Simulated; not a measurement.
Values are calculated unless marked as measured or tabulated.
All-electron atom: Bk60+ in [Kr] 4d1 (the NIST ground configuration). Level of theory: Dirac Kohn-Sham, exchange-only B88, spin-unpolarised, spherical densities, point nucleus; open shells fill j = l - 1/2 first (a radial shooting solver on a logarithmic mesh with Libxc functionals).

Normalised radial functions P(r) = r R(r) (large component), r in bohr:

```
   r/bohr * 3d3/2, o 3d5/2 (the largest magnitude, 2.91, reaches the edge; | marks zero, & curves that meet)
 0.001188 &
 0.001511 &
 0.001905 &
 0.002422 &
 0.003079 &
 0.003883 &
 0.004936 &
 0.006275 &
 0.007914 o*
  0.01006 |&
  0.01279 | &
  0.01613 |  o*
   0.0205 |    o*
  0.02607 |        o *
  0.03287 |             o *
  0.04179 |                     o  *
  0.05312 |                               o  *
    0.067 |                                         o  *
  0.08517 |                                                  o *
   0.1083 |                                                      &
   0.1376 |                                                *o
   0.1736 |                                    *o
   0.2207 |                    * o
   0.2805 |        *o
   0.3538 |  &
   0.4497 |&
   0.5717 &
    0.721 &
   0.9166 &
```

3d3/2: eigenvalue -7680.9 eV, 0 radial nodes, <r> = 0.123 bohr, 90 % of the charge inside 0.191 bohr. 3d5/2: eigenvalue -7440.6 eV, 0 radial nodes, <r> = 0.129 bohr, 90 % of the charge inside 0.198 bohr.

The calculation behind this took 0.09 s on one thread (processor not recorded).
